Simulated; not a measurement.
A geometry relaxed with PBE0-D3(BJ)/def2-TZVP, charge 0, multiplicity 3:

```xyz
4

C     -0.6887    -0.0210     0.1888
C      0.6018     0.0112     0.0154
N      1.7923     0.0377    -0.0625
H     -1.7053    -0.0279    -0.1417
```

### Question
Write the SMILES and the bond lengths and angles.

### Answer
`[CH]C#N`
Bonds (Å): C1–C2 1.302, C1–H4 1.069, C2–N3 1.193. Bond angles (°): C2–C1–H4 154.3, C1–C2–N3 176.1.
